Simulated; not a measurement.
The numbers below are computed, except where a source is named.
Ac2+, 87 electrons, occupied as [Rn] 7s1 (the NIST ground configuration). Code: a radial shooting solver on a logarithmic mesh with Libxc functionals. Model: non-relativistic Kohn-Sham, PBE, spin-polarised, spherical densities, point nucleus; open shells are filled with parallel spins first (spin-orbit coupling, left out, can overturn this in heavy ions); relativity is left out, which matters for an element this heavy.

Normalised radial functions P(r) = r R(r), r in bohr:

r,7s up
0.001719,0.0187
0.002018,0.0214
0.002368,0.0242
0.002779,0.0274
0.003235,0.0305
0.003796,0.0338
0.004455,0.0372
0.005228,0.0403
0.006135,0.0429
0.007199,0.0448
0.008448,0.0454
0.009835,0.0445
0.01154,0.0414
0.01354,0.0355
0.01589,0.0265
0.01865,0.0141
0.02189,-0.0017
0.02569,-0.0199
0.0299,-0.0382
0.03509,-0.0560
0.04118,-0.0690
0.04833,-0.0732
0.05671,-0.0650
0.06655,-0.0421
0.0781,-0.0059
0.09092,0.0357
0.1067,0.0768
0.1252,0.1014
0.1469,0.0962
0.1724,0.0555
0.2023,-0.0135
0.2375,-0.0886
0.2764,-0.1371
0.3244,-0.1369
0.3807,-0.0741
0.4467,0.0340
0.5243,0.1449
0.6152,0.2071
0.722,0.1837
0.8405,0.0787
0.9863,-0.0844
1.157,-0.2397
1.358,-0.3235
1.594,-0.2953
1.871,-0.1517
2.195,0.0715
2.555,0.2997
2.999,0.4942
3.519,0.5959
4.13,0.5875
4.846,0.4841
5.687,0.3367
6.674,0.1968
7.77,0.0980
9.118,0.0374
10.7,0.0110
12.56,0.0024

7s up: eigenvalue -13.645 eV, 6 radial nodes at r = 0.0216, 0.0799, 0.197, 0.426, 0.911, 2.09 bohr, <r> = 4.04 bohr, 90 % of the charge inside 5.68 bohr.

Cost: the calculation behind this took 0.34 s (wall time) on one thread (processor not recorded).
